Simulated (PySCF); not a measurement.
# Mo(C5H4Me)2H2: computed shieldings and shifts

Mo(C5H4Me)2H2, C12H16Mo.

Geometry:
```
atom   x (Å)   y (Å)   z (Å)
 Mo1  -0.295  -0.349  -0.030
  C2   0.488  -0.055   2.152
  C3   1.817   0.449   2.608
  C4  -0.680   0.732   1.925
  C5  -1.760  -0.164   1.627
  C6  -1.258  -1.505   1.652
  C7   0.127  -1.419   1.974
  H8   2.629  -0.204   2.263
  H9   1.849   0.483   3.710
 H10   2.009   1.462   2.230
 H11  -0.740   1.814   2.021
 H12  -2.794   0.127   1.455
 H13  -1.827  -2.421   1.516
 H14   0.807  -2.262   2.080
 C15   0.241   0.550  -2.122
 C16   1.511   1.198  -2.565
 C17  -0.103  -0.820  -2.285
 C18  -1.445  -1.027  -1.849
 C19  -1.933   0.244  -1.404
 C20  -0.889   1.214  -1.561
 H21   1.748   2.072  -1.943
 H22   1.418   1.535  -3.610
 H23   2.356   0.498  -2.506
 H24   0.557  -1.584  -2.690
 H25  -2.002  -1.958  -1.913
 H26  -2.941   0.449  -1.048
 H27  -0.955   2.281  -1.358
 H28   1.248   0.297  -0.029
 H29   0.697  -1.680  -0.265
```

GIAO calculations in PySCF 2.14 on the PBE0-D3(BJ)/def2-SVP structure: isolated species, scalar relativity only through the core potential, equivalent atoms averaged; basis pcSseg-1 (def2-TZVP on Mo).

Question: Give the isotropic shieldings (ppm) with B3LYP, PBE0.

Answer: 
```tsv
atoms	environment	B3LYP	PBE0
C2/C15	carbon bonded to 3 C, Mo	69.0	76.4
C4/C7/C17/C20	carbon bonded to 2 C, Mo, H	97.1	103.3
C5/C6/C18/C19	carbon bonded to 2 C, Mo, H	106.8	113.1
C3/C16	carbon bonded to C, 3 H	159.0	164.6
H11/H14/H24/H27	hydrogen on a carbon bonded to 2 C, Mo	26.86	26.72
H12/H13/H25/H26	hydrogen on a carbon bonded to 2 C, Mo	27.46	27.30
H8/H9/H10/H21/H22/H23	hydrogen on a carbon bonded to C	29.52	29.42
H28/H29	hydrogen on a Mo bonded to 10 C	39.79	39.73
HOMO–LUMO gap (eV)	–	4.61	5.05
```

Question: And the chemical shifts, against references computed in the same way?

Answer: 
```
                atoms  nucleus, reference  B3LYP   PBE0
               C2/C15            ¹³C, TMS  110.3  108.0
        C4/C7/C17/C20            ¹³C, TMS   82.1   81.1
        C5/C6/C18/C19            ¹³C, TMS   72.4   71.3
               C3/C16            ¹³C, TMS   20.3   19.8
      H11/H14/H24/H27             ¹H, TMS   4.52   4.55
      H12/H13/H25/H26             ¹H, TMS   3.93   3.96
H8/H9/H10/H21/H22/H23             ¹H, TMS   1.86   1.84
              H28/H29             ¹H, TMS  -8.40  -8.46
```

Question: Which part of the shielding of C2/C15 depends on the functional?

Answer: Diamagnetic: B3LYP 261, PBE0 261 ppm; paramagnetic: B3LYP -192, PBE0 -184 ppm. The diamagnetic part, set mainly by inner electrons, hardly moves; the paramagnetic part goes with low-lying magnetically allowed excitations and carries the spread.

Mo is described by an effective core potential, so it has no shielding of its own here; spin–orbit effects on the atoms bonded to it, which can be large, are absent, and the values of these neighbours are rough.

Wall time of the runs with 29 atoms in the input: B3LYP/pcSseg-1 Mo:def2-TZVP NMR shielding, 52 s; PBE0/pcSseg-1 Mo:def2-TZVP NMR shielding, 65 s. They ran on 2 threads of AMD EPYC 9R45. The times give a sense of scale, and aren't a controlled comparison. The hosts were shared with other jobs, which can slow a run.
